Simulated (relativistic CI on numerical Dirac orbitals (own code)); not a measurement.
# What each ingredient does to the levels of Pa49+

Base calculation: Dirac-Coulomb-Breit CI, orbitals from a KLI potential per configuration, model QED (radiative potential, 1s self-energy scaled to tabulated hydrogen-like ionisation energies), unscaled Slater integrals.

CI space (outside the closed core [Ar] 3d10): 4s²4p⁶4d⁶, 4s²4p⁶4d⁵4f, 4s²4p⁵4d⁷, 4s²4p⁴4d⁸, 4s4p⁶4d⁷, 4s4p⁶4d⁶4f, 4p⁶4d⁸, 4s4p⁵4d⁸, 4s²4p⁶4d⁵5s, 4s²4p⁶4d⁵5d, 4s²4p⁴4d⁷5s, 4s²4p⁶4d⁴5s², 4s4p⁶4d⁶5s, 4s²4p⁶4d⁵6s, 4p⁶4d⁷5s, 4s4p⁶4d⁵5s². Levels of other configurations are missing.

Variants: (1) P86 correlation estimate; (2) configuration mixing switched off. Shifts of the energy above 4s²4p⁶4d⁶ ³F4, in cm⁻¹, for the lowest level and the first level of each name with at least 55 % of one term (blank where a level changes its place among those of its configuration and J or its character, or is not in the variant):

| Level | Base | Δ(1) | Δ(2) |
| --- | --- | --- | --- |
| 4s²4p⁶4d⁶ ³F4 | 0 | 0 | 0 |
| 4s²4p⁶4d⁶ ³P0 | 109653 | +7 | +9776 |
| 4s²4p⁶4d⁶ ⁵D3 | 397544 | -2 | -2319 |
| 4s²4p⁶4d⁶ ³G5 | 443107 | -4 | -4611 |
| 4s²4p⁶4d⁶ ³H6 | 447082 | -5 | -6618 |
| 4s²4p⁶4d⁶ ³P1 | 533141 | +2 | +4261 |
| 4s²4p⁶4d⁶ ³F3 | 542995 | +2 | +3309 |
| 4s²4p⁶4d⁶ ⁵D2 | 818387 | -2 | -1608 |
| 4s²4p⁶4d⁶ ⁵D0 | 829088 | -1 | -736 |
| 4s²4p⁶4d⁶ ³H5 | 871731 | -4 | -5578 |
| 4s²4p⁶4d⁶ ¹I6 | 890649 | -5 | -7415 |
| 4s²4p⁶4d⁶ ¹D2 | 1060883 | +3 | +6722 |
| 4s²4p⁶4d⁶ ¹S0 | 1135400 | +7 | +12131 |
| 4s²4p⁵4d⁷ ⁵G°6 | 2239323 | +1770 | +11812 |
| 4s²4p⁵4d⁷ ³P°0 | 2278334 | +1786 | +16228 |

At this charge energies of transitions that change n are usually good to better than 1 %, and those within a shell (Δn = 0) to a few per cent.

Ionisation energy from the two ground configurations alone: base 2766.89 eV; P86 correlation estimate 2769.12 eV. The NIST ASD value (theoretical) is 2766 eV.

LS names give the leading component of a level, which can be under half, so a name can repeat, a term be missing and a line seem to break the LS rules.

Time and hardware: 3 timed runs behind this took 1.4 to 1.5 s of wall time each, on one thread (processor not recorded).
